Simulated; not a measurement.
Question: Charge is removed step by step from the 6d5/2 level of Og, starting from [Rn] 5f14 6d(3/2: 4, 5/2: 6) 7s2 7p6. Code: a radial shooting solver on a logarithmic mesh with Libxc functionals. Model: Dirac Kohn-Sham, BLYP, spin-unpolarised, spherical densities, finite nucleus; Fermi nuclear charge, rms radius 6.14 fm (estimated from 0.836 A^(1/3) + 0.57 fm). At the starting occupation the eigenvalue is -32.003 eV. Estimate the energy to remove one whole electron from this level, the eigenvalue at the end, and how far E(n) bends from a straight line.

Answer: Delta-SCF 37.825 eV; final eigenvalue -43.892 eV; the deviation from the straight line is -1.488 eV at 0.5 electron removed, the largest on the grid computed. Slater's transition state (half an electron removed) gives 37.764 eV. Integrating minus the eigenvalue over the occupation (Janak's theorem) gives 37.825 eV. The mean slope of the eigenvalue, de/dn, is 11.9 eV per electron.

Cost: 5 timed runs behind this needed 0.19 to 0.2 s of wall time each (median 0.2 s), on one thread (processor not recorded).
